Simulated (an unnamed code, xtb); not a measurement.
One start, two levels: CuCl2 (intended: SMILES [Cl][Cu][Cl]), every atom displaced at random, sigma 0.20 A.

```xyz
3

Cu    -0.0372     0.4668     0.2608
Cl    -1.0114    -0.2316    -2.1147
Cl     1.0487    -0.2352     1.8538
```
Charge 0, spin multiplicity 2.

With GFN2-xTB as run in xtb 6.7.1 the first stationary point (minimum) lies 89.0 kJ/mol below the start; the intended bonds are there; point group D∞h.

Problem. What does PBE0/def2-TZVP, unrestricted in the unnamed code give from the same start?

Solution. The same connectivity: the first stationary point (minimum) lies 116.6 kJ/mol below the start; the intended bonds are there; point group D∞h.
Distances (Å): Cu1–Cl2 2.062, Cu1–Cl3 2.062; angles (°): Cl2–Cu1–Cl3 180.0. The multiplicity was held at 2; other spin states were not compared, and one may lie lower.
GFN2-xTB: This xTB method has no spin polarisation; the multiplicity only sets the occupations.
PBE0: <S²> = 0.76.
PBE0: This linear structure has bending modes that are not degenerate, as happens for one component of a Π or Δ state; one real determinant describes such a state only in part. Bonds are judged by distance (1.2 times the sum of covalent radii, 1.32 for bridging hydrogen, 1.5 where pieces are held stiffly; atoms across a flat four-ring of two O, N, S or halogen bridges, and doubly bridged s-block atoms, are not joined).
